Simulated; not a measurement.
Relaxation of C3H12O3Si2 (20 atoms, charge 0, multiplicity 1), to a largest force component of 0.02 eV/Å in at most 40 steps.

Theory: RKS PBE/STO-3G.

```xyz
20
Properties=species:S:1:pos:R:3:forces:R:3
Si 0.000 0.000 0.000 -1.46 -1.91 -0.31
O 0.000 0.000 1.680 2.61 0.76 0.64
C -1.111 -0.344 2.494 -0.34 0.09 -1.01
H -1.814 -0.978 1.914 -0.68 -0.31 0.39
H -0.758 -0.904 3.386 -0.02 -0.13 0.30
H -1.631 0.581 2.821 -0.51 0.14 0.39
O 1.584 0.000 -0.559 0.47 3.14 0.01
C 2.350 -1.163 -0.836 -0.91 -0.41 0.45
H 1.719 -1.905 -1.367 0.35 -0.68 -0.22
H 3.218 -0.893 -1.473 0.17 0.11 -0.10
H 2.714 -1.602 0.116 0.45 -0.58 0.13
O -0.791 1.371 -0.559 2.15 2.25 0.13
C -2.151 1.418 -0.965 0.30 -1.02 0.34
H -2.769 0.822 -0.261 -0.88 -0.05 -0.09
H -2.502 2.471 -0.964 -0.08 0.22 -0.01
H -2.247 0.998 -1.988 -0.62 -0.06 -0.45
Si -1.046 -1.812 -0.739 -0.62 -0.90 -0.35
H -1.703 -2.485 0.377 -0.04 -0.20 -0.30
H -2.045 -1.427 -1.731 0.03 -0.32 0.05
H -0.078 -2.717 -1.351 -0.36 -0.14 0.00
```

Q: Where does it end, and by what steps?

A: The run ended unconverged. The force dipped under the threshold on the way, but the program's further checks kept it going. Limits of this set-up: minimal basis. After 39 steps the energy has fallen by 1.167 eV; H18 moved furthest, 1.42 Å.

```tsv
step	energy less start (eV)	largest force component (eV/Å)	accepted
0	0.0000	3.138	yes
2	-1.0131	0.486	yes
4	-1.0993	0.576	yes
6	-1.1291	0.036	yes
8	-1.1308	0.308	yes
10	-1.1378	0.015	yes
12	-1.1408	0.051	yes
14	-1.1440	0.173	yes
16	-1.1500	0.057	yes
18	-1.1538	0.062	yes
20	-1.1555	0.187	yes
22	-1.1573	0.062	no
24	-1.1598	0.054	yes
26	-1.1613	0.078	yes
28	-1.1634	0.033	yes
30	-1.1571	0.187	no
32	-1.1649	0.033	yes
34	-1.1655	0.033	yes
36	-1.1659	0.068	yes
38	-1.1667	0.026	yes
39	-1.1669	0.021	yes
```

```xyz
20
Properties=species:S:1:pos:R:3
Si -0.102 -0.049 -0.315
O 0.203 0.040 1.401
C -0.852 -0.579 2.208
H -1.112 -1.625 1.901
H -0.482 -0.625 3.258
H -1.809 0.006 2.223
O 1.474 0.135 -1.011
C 2.343 -0.984 -0.620
H 2.007 -1.975 -1.023
H 3.352 -0.778 -1.045
H 2.459 -1.096 0.488
O -0.748 1.448 -0.914
C -2.179 1.585 -0.621
H -2.408 1.701 0.471
H -2.530 2.512 -1.130
H -2.808 0.738 -1.003
Si -1.272 -1.928 -0.950
H -2.657 -1.917 -0.500
H -1.286 -2.040 -2.401
H -0.656 -3.138 -0.424
```

Run time: 3.7 min on 1 thread of Arm Neoverse V2 (shared host), peak memory 0.15 GiB.
